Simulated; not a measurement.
Reaction (ligand exchange at a B–O bond): `N#COBO` + `CCO` → `CCOBO` + `N#CO`

Calculated with an electronic-structure code (gas phase, PBE0-D4/def2-TZVP geometries, no zero-point term in ΔE). CCSD(T)/CBS adds triple-zeta CCSD(T) − MP2 to the extrapolated MP2 energy (def2 sets, frozen cores). This one scheme is used for every species. Functionals use def2-TZVPP. B3LYP here is the variant with VWN-RPA as its local correlation; programs differ in this. Each species was taken in one conformer, which may not be the lowest.

`N#COBO`:

Cartesian coordinates in Å:
```
N -1.271 0.683 -2.458
C -1.069 0.443 -1.349
O -0.901 0.183 -0.103
B 0.355 -0.141 0.413
O 0.359 -0.383 1.727
H 1.303 -0.181 -0.308
H 1.224 -0.605 2.078
```

`CCO`:

Z-matrix (Å, degrees):
```
C
C 1 1.513
H 1 1.092 2 110.6
H 1 1.093 2 110.8 3 120.4
H 1 1.095 2 111.1 3 -120.1
O 2 1.413 1 112.9 3 56.8
H 2 1.099 1 110.2 3 -178.8
H 2 1.093 1 110.3 3 -60.9
H 6 0.961 2 108.2 1 58.8
```

`CCOBO`:

Z-matrix (Å, degrees):
```
C
C 1 1.509
H 1 1.092 2 110.8
H 1 1.093 2 110.3 3 119.9
H 1 1.092 2 110.6 3 -120.2
O 2 1.418 1 110.6 3 63.1
H 2 1.095 1 110.7 3 -58.9
H 2 1.094 1 110.5 3 -178.3
B 6 1.356 2 121.7 1 -111.7
O 9 1.356 6 119.7 2 178.9
H 9 1.199 6 121.9 2 -1.2
H 10 0.962 9 112.0 6 -0.1
```

`N#CO`:

Cartesian coordinates in Å:
```
N -1.358 0.869 -0.108
C -0.332 0.359 0.017
O 0.841 -0.151 0.182
H 0.849 -1.078 -0.091
```

```csv
level,ΔE (kcal/mol)
B3LYP,-3.4
CCSD(T)/def2-TZVPP,-3.8
```

Task: What does CCSD(T)/CBS give? (Estimate.)

Result: the program gave: -3.6 kcal/mol. The listed levels differ from it by 0.2, -0.2 kcal/mol.

Largest T1 diagnostic among the species: 0.015.

In def2-TZVPP, CCSD(T) changes the Hartree–Fock value by −1.3 kcal/mol (the triples alone add −0.2 kcal/mol) and MP2 changes it by −1.2 kcal/mol.

CCSD(T)/CBS has its own doubt, a few kJ/mol and more with outer-core shells, so smaller differences from it don't rank the levels.

Wall times of runs on species here (4 to 12 atoms): PBE0-D4/def2-TZVPP single point (4 runs), 2.2 to 2.6 s each on 2 to 4 threads; PBE0-D4/def2-TZVP relaxation (4 runs), 14 to 22 s each on 2 to 4 threads; CCSD(T)/def2-TZVPP single point (4 runs), 6.6 s to 2.7 min each on 2 to 4 threads; PBE0-D4/def2-TZVP vibrational analysis (3 runs), 22 to 87 s each on 2 threads. They ran on AMD EPYC 7R13 or Arm Neoverse V1 (where recorded). Some hosts were shared, so the times are rough. The program was a development build.
